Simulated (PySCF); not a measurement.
# TDDFT excited states: C3H8O2Si2

Species: C3H8O2Si2.
Atom-mapped SMILES: `[O:1]=[CH:2]/[CH:3]=[CH:4]/[O:5][SiH2:6][SiH3:7]` (hydrogens: H8 on C2; H9 on C3; H10 on C4; H11, H12 on Si6; H13, H14, H15 on Si7)

Computed, not measured: TDDFT B3LYP/def2-SVPD, vertical, gas phase, core orbitals frozen in the response (PySCF). One conformer (not necessarily the lowest) at the GFN2-xTB geometry, without solvent, vibrations or thermal averaging. GFN2-xTB frequencies show an imaginary mode (35i cm⁻¹), so this geometry is no minimum at that level. Torsions of this conformer, `[O:1]=[CH:2]/[CH:3]=[CH:4]/[O:5][SiH2:6][SiH3:7]`: O1–C2–C3–C4 0°, C3–C4–O5–Si6 -1°, C4–O5–Si6–Si7 179°.

Question: List the vertical singlet excitations with oscillator strengths and describe the spectrum.

Answer: 

```csv
state,E (eV),ν̃ (cm⁻¹),f,"main configurations (H = HOMO, L = LUMO)"
S1,3.65,29440,0.0002,H→L (98%)
S2,5.22,42060,0.391,H-1→L (89%)
S3,5.39,43490,0.0011,H-1→L+1 (99%)
S4,5.45,43940,0.064,H→L+1 (92%)
S5,6.02,48570,0.0014,H-2→L (92%)
S6,6.20,50020,0.0015,H→L+2 (98%)
S7,6.29,50750,0.0023,H-1→L+2 (98%)
S8,6.55,52810,0.017,"H→L+3 (82%), H-2→L+1 (12%)"
```

Triplets (Tamm–Dancoff): T1 3.21 eV, H→L (96%); T2 3.35 eV, H-1→L (96%); T3 5.32 eV, H-1→L+1 (98%).

The lowest singlet comes at 340 nm (352 kJ/mol) in the ultraviolet; it is dark (f under 0.0005); its leading configuration is HOMO→LUMO (98%). The strongest level in the table is S2 at 5.22 eV (238 nm, f = 0.391). Löwdin shares by element: HOMO oxygen 64% or more, carbon 23% or more, hydrogen 9% or more; LUMO carbon 60%, oxygen 19% or more (atoms not listed hold the other 21%). The listed states span 2.90 eV, and the widest gap between neighbours is 1.56 eV (S1 to S2). Weighted by f, the mean energy of these states is 5.30 eV. Orbital energies (eV): HOMO-3 -9.61, HOMO-2 -8.75, HOMO-1 -7.32, HOMO -7.08, LUMO -1.89, LUMO+1 -1.13, LUMO+2 -0.36. Singlets were solved by full linear response, triplets in the Tamm–Dancoff approximation.

Hardware: Arm Neoverse N1, one thread, shared host. Cost: 71 s, 0.86 GiB resident at most.
